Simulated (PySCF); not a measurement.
**AtC at PBE0**

Level: PBE0. basis At cc-pVTZ-PP with ECP60, C cc-pVTZ; scalar-relativistic core potentials; PySCF 2.14.

| Quantity | Value |
| --- | --- |
| state | ²Π (doublet), unpaired electrons π ↑ |
| bond length | 2.130 Å |
| harmonic wavenumber | 607 cm⁻¹ |
| force constant | 2.46 mdyn/Å |
| rotational constant Be | 0.3274 cm⁻¹ |
| anharmonicity ωexe | 2.77 cm⁻¹ |
| vibration–rotation constant αe | 0.00221 cm⁻¹ |
| well depth De to At + C | 63.7 kcal/mol |
| dissociation energy D0 | 62.9 kcal/mol |
| bond order (Mayer) | 1.65 |
| dipole moment (positive dipole means At(−)C(+)) | -1.87 D |

Spin–orbit coupling is left out, which matters for elements this heavy, above all for dissociation energies. The state is the lowest determinant that a PBE0 search found; another state may lie lower at other levels.
